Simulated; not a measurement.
def2 core potentials replace the inner electrons of Sn.

B3LYP has the VWN-RPA correlation part, as in Gaussian. 

Cartesian coordinates (Å):
```xyz
49

Sn     3.3970     0.0007    -0.2388
Sn     1.7359     2.8331     0.2094
Sn    -1.5278     2.8231    -0.2231
Sn    -3.1579    -0.0007     0.2201
Sn    -1.5262    -2.8241    -0.2201
Sn     1.7376    -2.8320     0.2126
O      2.6797     1.3383     1.3113
O     -0.0385     2.9019     1.3034
O     -2.3335     1.5741     1.3075
O     -2.3324    -1.5738     1.3092
O     -0.0368    -2.9006     1.3066
O      2.6804    -1.3355     1.3128
Sn     2.0771     0.0022     2.8875
Sn    -0.8778     1.7079     2.8889
Sn    -0.8768    -1.7051     2.8907
O      0.1060     0.0013     2.0741
O      1.0337     1.6085     3.8809
O     -1.7652     0.0016     3.8637
O      1.0345    -1.6032     3.8831
O      2.5351     1.5906    -1.3296
O      0.2438     2.8977    -1.3202
O     -2.4823     1.3241    -1.3121
O     -2.4815    -1.3267    -1.3106
O      0.2456    -2.8990    -1.3168
O      2.5363    -1.5910    -1.3279
Sn     1.0785     1.7073    -2.9112
Sn    -1.8748    -0.0022    -2.8959
Sn     1.0796    -1.7101    -2.9093
O      0.0994    -0.0013    -2.0917
O     -0.8419     1.6112    -3.8862
O     -0.8418    -1.6175    -3.8828
O      1.9597    -0.0016    -3.8887
H      2.5771     4.3150     0.3454
H     -2.3779     4.2986    -0.3656
H     -4.8605    -0.0013     0.3634
H     -2.3757    -4.3002    -0.3607
H      2.5795    -4.3134     0.3505
H      3.5016     0.0031     3.8455
H     -1.5891     2.9420     3.8463
H     -1.5873    -2.9387     3.8494
H      1.3995     2.2429     4.5270
H     -2.4408     0.0017     4.5687
H      1.4021    -2.2393     4.5265
H      1.7778     2.9387    -3.8820
H     -3.3013    -0.0030    -3.8501
H      1.7796    -2.9419    -3.8791
H     -1.2025     2.2293    -4.5507
H     -1.1986    -2.2307    -4.5539
H      2.6521    -0.0017    -4.5773
```
Charge +2, spin multiplicity 2.

Question: Give the highest occupied spin orbital and total energy at the level B3LYP-D3(BJ)/def2-SVP // PBE-D3(BJ)/def2-SVP run with an electronic-structure code.

Answer: 
The highest occupied spin orbital comes out as -12.17 eV and the total energy is -4086.4361 Ha.
